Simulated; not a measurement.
Reactions of `[CH3][Al]([CH3])[N]=C=O`.

Calculated with an electronic-structure code (gas phase, PBE0-D4/def2-TZVP geometries, no zero-point term in ΔE). CBS: MP2 limit from def2 TZ/QZ plus the TZ coupled-cluster correction, frozen cores. This one scheme is used for every species. DFT in def2-TZVPP. def2 core potentials past Kr. For Sn outer-core shells are correlated without core-valence functions, which leaves a few kJ/mol of doubt a bond. Each species was taken in one conformer, which may not be the lowest. Close contacts that the SMILES don't draw, and that count in the energies: S···Al 2.50 Å in `[CH3][AlH][CH2]S`; S···Al 2.52 Å in `[CH3][Al]([CH3])[CH2]S`.

```csv
reaction,CCSD(T)/CBS(def2) (kcal/mol)
`[CH3][Al]([CH3])[N]=C=O` + `[CH3][AlH][CH2]S` → `[CH3][Al]([CH3])[CH2]S` + `[CH3][AlH][N]=C=O`,1.3
`[CH3][Al]([CH3])[N]=C=O` + `C#C[Si](F)(Cl)Cl` → `C#[C][Al]([CH3])[CH3]` + `O=C=N[Si](F)(Cl)Cl`,7.1
`[CH3][Al]([CH3])[N]=C=O` + `[NH2][SnH2][F]` → `C[NH][SnH2][F]` + `[CH3][AlH][N]=C=O`,21.7
`[CH3][Al]([CH3])[N]=C=O` + `CSS` → `CSSC` + `[CH3][AlH][N]=C=O`,10.7
`[CH3][Al]([CH3])[N]=C=O` + `O=C/C=C\O` → `[CH3][Al-]1([CH3])[O]C=CC=[O+]1` + `N=C=O`,?
```

(1) Fill in the missing values. (Estimate.)

Largest T1 diagnostic: 0.018, for `O=C/C=C\O`.

Results:

(1) The program gave: `[CH3][Al]([CH3])[N]=C=O` + `O=C/C=C\O` → `[CH3][Al-]1([CH3])[O]C=CC=[O+]1` + `N=C=O`: -24.2 kcal/mol.

Wall-clock times of runs on species here (4 to 17 atoms): PBE0-D4/def2-TZVPP single point (14 runs), 1.1 to 9.5 s each on 2 to 4 threads, plus one NVIDIA H100 GPU for one of the runs; PBE0-D4/def2-TZVP vibrational analysis (12 runs), 16 s to 9.3 min each on 2 to 4 threads. They ran on various AMD EPYC and Arm Neoverse processors (where recorded). Some hosts and some GPUs were shared, so the times are rough. The program was a development build.
